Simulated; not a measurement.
Computed with an electronic-structure code on PBE0-D4/def2-TZVP structures; ΔE is electronic, products minus reactants. CCSD(T)/CBS adds triple-zeta CCSD(T) − MP2 to the extrapolated MP2 energy (def2 sets, frozen cores). Functionals use def2-TZVPP. For Se, Ti outer-core shells are correlated without core-valence functions, which leaves a few kJ/mol of doubt a bond. Scalar relativity is left out up to krypton. One conformer a species, not always the lowest.

Consider the ligand exchange at a Ti–Se bond: `C[Se][Ti]([OH])([F])[F]` + H₂Se → `[OH][Ti]([F])([F])[SeH]` + `C[SeH]`.

```tsv
level	ΔE (eV)
PBE-D4	0.03
HF/def2-TZVPP	-0.08
MP2/CBS(def2)	0.04
CCSD/CBS(def2)	0.01
```

Question: What does CCSD(T)/CBS give? (Estimate.)

Answer: the program gave: +0.03 eV. The listed levels differ from it by 0.00, -0.11, 0.01, -0.02 eV.

Largest T1 diagnostic among the species: 0.023, so the coupled-cluster value is less sure than usual.

The D4 term adds +0.04 eV with B3LYP and +0.03 eV with PBE0; it sums over pairs of atoms, weighted by their polarisabilities, and B3LYP, whose exchange is more repulsive, gets the larger term. In def2-TZVPP, CCSD(T) changes the Hartree–Fock value by +0.10 eV (the triples alone add +0.02 eV) and MP2 changes it by +0.11 eV.

B3LYP here is the variant with VWN-RPA as its local correlation; programs differ in this.

CCSD(T)/CBS has its own doubt, a few kJ/mol and more with outer-core shells, so smaller differences from it don't rank the levels.

Wall times of runs on species here (3 to 10 atoms): PBE-D4/def2-TZVPP single point (4 runs), 0.8 to 4 s each on 2 threads, plus one NVIDIA H100 GPU for one of the runs; PBE0-D4/def2-TZVP relaxation (4 runs), 3.7 to 65 s each on 2 threads, plus one NVIDIA H100 GPU for 2 of the runs. The processor was AMD EPYC 7R13 (where recorded). Some hosts and some GPUs were shared with other jobs. The program was a development build.
